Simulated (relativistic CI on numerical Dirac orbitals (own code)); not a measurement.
## Electric-dipole transitions in Ac60+

Method of calculation: Dirac-Coulomb-Breit CI, KLI orbitals optimised for each configuration, model QED (radiative potential, 1s self-energy scaled to tabulated hydrogen-like ionisation energies), unscaled Slater integrals (own radial code, finite nucleus).

CI space (outside the closed core [Ar]): 3d10 4s, 3d10 4p, 3d10 4d, 3d10 4f, 3d10 5s, 3d10 5p, 3d10 5d, 3d10 5f, 3d10 5g, 3d9 4p2, 3d10 6s, 3d9 4s2, 3d8 4s 4p2, 3d10 6p, 3d9 4p 4d, 3d10 6d. Levels of other configurations are missing.

```
λ vac (nm)                 Lower                    Upper   A (s⁻¹)        gf  Branching (%)
   0.78905   3d10 4p 2P°_3/2 [3]      3d10 5d 2D_5/2 [12]  1.83e+13  1.02e+00           88.7
   0.84651    3d10 4d 2D_3/2 [4]     3d10 5f 2F°_5/2 [13]  3.37e+13  2.17e+00           92.3
   0.87447    3d10 4d 2D_5/2 [5]     3d10 5f 2F°_7/2 [14]  3.66e+13  3.35e+00           99.3
   0.98609   3d10 4f 2F°_5/2 [6]      3d10 5g 2G_7/2 [15]  6.37e+13  7.43e+00           96.3
   0.99587   3d10 4f 2F°_7/2 [7]      3d10 5g 2G_9/2 [16]  6.53e+13  9.71e+00           99.8
    2.6099   3d9 4p2 2D_5/2 [24]   3d9 4p 4d 2F°_7/2 [47]  4.23e+12  3.46e+00            n/a
    2.6285   3d10 4p 2P°_1/2 [2]       3d10 4d 2D_3/2 [4]  3.22e+12  1.34e+00           98.4
    2.6317   3d9 4p2 2G_7/2 [37]  3d9 4p 4d 2H°_9/2 [127]  3.63e+12  3.76e+00            n/a
    2.6355   3d9 4p2 2G_9/2 [29]  3d9 4p 4d 2H°_11/2 [91]  3.61e+12  4.52e+00            n/a
    3.0405    3d10 4s 2S_1/2 [1]      3d10 4p 2P°_3/2 [3]  2.23e+12  1.23e+00          100.0
    4.6266    3d10 4d 2D_3/2 [4]      3d10 4f 2F°_5/2 [6]  5.36e+11  1.03e+00           96.4
    4.8141   3d10 4p 2P°_3/2 [3]       3d10 4d 2D_5/2 [5]  6.78e+11  1.41e+00           99.8
    5.4304    3d10 4d 2D_5/2 [5]      3d10 4f 2F°_7/2 [7]  3.57e+11  1.26e+00           99.9
    5.4940   3d10 5p 2P°_1/2 [9]      3d10 5d 2D_3/2 [11]  1.01e+12  1.82e+00            6.2
    6.3306    3d10 5s 2S_1/2 [8]     3d10 5p 2P°_3/2 [10]  6.66e+11  1.60e+00            5.2
    9.8916  3d10 6p 2P°_1/2 [19]      3d10 6d 2D_3/2 [22]  3.88e+11  2.27e+00            2.4
    9.9474  3d10 5p 2P°_3/2 [10]      3d10 5d 2D_5/2 [12]  2.19e+11  1.95e+00            1.1
    10.138   3d10 5d 2D_3/2 [11]     3d10 5f 2F°_5/2 [13]  1.81e+11  1.67e+00            0.5
    11.917   3d10 5d 2D_5/2 [12]     3d10 5f 2F°_7/2 [14]  1.20e+11  2.05e+00            0.3
    17.791  3d10 6p 2P°_3/2 [20]      3d10 6d 2D_5/2 [23]  8.63e+10  2.46e+00            0.4
```

Terms are leading LS components. Brackets give the number of a level in order of energy, since labels repeat. The list gives strong lines, with weight on those to low levels, without lines whose two gauges differ by over a factor of 2.5, among the lowest 147 of 358 levels, so that lines to higher ones, which can be the strongest, are missing. Levels whose partners in the same complex of configurations lie outside the list can be far off, and so can their lines. Rates are taken at the computed energies, electric ones in the length gauge.

At this charge energies of transitions that change n are usually good to better than 1 %, and those within a shell (Δn = 0) to a few per cent.

LS names give the leading component of a level, which can be under half, so a name can repeat, a term be missing and a line seem to break the LS rules.

Run time: the run behind this took 1.3 s of wall time on one thread (processor not recorded).
